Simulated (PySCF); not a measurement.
The PySCF input:
```python
from pyscf import gto, scf, dft
from pyscf.hessian import thermo

mol = gto.Mole()
mol.atom = '''
    C     1.34592807    0.17837878   -0.00991836
    C     0.05429344    0.44679109   -0.01630703
    H     2.28158652    0.72124487   -0.03197003
    H    -0.27532559    1.49447487   -0.05336963
    C    -1.05835122   -0.57654308    0.02358603
    H    -0.65840178   -1.59355498    0.05935776
    H    -1.69726899   -0.42502378    0.90355773
    H    -1.70181186   -0.48890176   -0.86173968
'''
mol.basis = '6-31g'
mol.spin = 1
mol.verbose = 3
mol.build()

mf = dft.UKS(mol)
mf.xc = 'b3lyp'
mf.kernel()
hess = mf.Hessian().kernel()
freq = thermo.harmonic_analysis(mf.mol, hess)
thermo.dump_normal_mode(mf.mol, freq)
th = thermo.thermo(mf, freq['freq_au'], 298.15, 101325)
thermo.dump_thermo(mf.mol, th)
```

### Question
Give the harmonic frequencies (imaginary ones negative) at the level B3LYP/6-31G, frequencies in PySCF.

### Answer
192, 423, 631, 810, 845, 957, 1096, 1134, 1315, 1454, 1530, 1531, 1696, 3031, 3039, 3090, 3142, 3271 cm⁻¹

### Question
Estimate the zero-point energy that B3LYP/6-31G, frequencies returns for this input.

### Answer
41.7 kcal/mol

These values belong to the state on which the SCF converged, which isn't shown to be the lowest.

### Question
Roughly what does it cost on one core?

### Answer
about 80 core-seconds (a rough figure).
